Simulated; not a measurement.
Results of a calculation; reference values are marked as such.
Q: Valence configurations of neutral meitnerium (all share [Rn]). Code: a radial shooting solver on a logarithmic mesh with Libxc functionals. Model: scalar-relativistic Kohn-Sham, PBE, spin-polarised, spherical densities, point nucleus; open shells are filled with parallel spins first (spin-orbit coupling, left out, can overturn this in heavy ions). Order these by energy: 5f13 6d8 7s2; 5f14 6d7 7s2; 5f13 6d7 7s2 7p1; 5f12 6d9 7s2; 5f13 6d6 7s2 7p2; 5f14 6d6.5 7s2 7p0.5; 5f14 6d7 7s1 7p1; 5f13.5 6d7 7s2 7p0.5; 5f12 6d7 7s2 7p2; 5f14 6d7 7s1.5 7p0.5.

A: From the lowest, in eV above it: 5f14 6d7 7s2 0.000; 5f14 6d6.5 7s2 7p0.5 1.991; 5f14 6d7 7s1.5 7p0.5 3.089; 5f14 6d7 7s1 7p1 6.082; 5f13.5 6d7 7s2 7p0.5 25.255; 5f13 6d8 7s2 47.007; 5f13 6d7 7s2 7p1 52.580; 5f13 6d6 7s2 7p2 59.323; 5f12 6d9 7s2 98.513; 5f12 6d7 7s2 7p2 113.58. A standard periodic table (an extrapolation for this element) lists [Rn] 5f14 6d7 7s2 as the ground configuration; this level of theory agrees among the configurations tried. The energies are those of spherical high-spin densities, not of single terms.

Time and hardware: 10 timed runs behind this needed 0.4 to 0.42 s of wall time each (median 0.42 s), on one thread (processor not recorded).
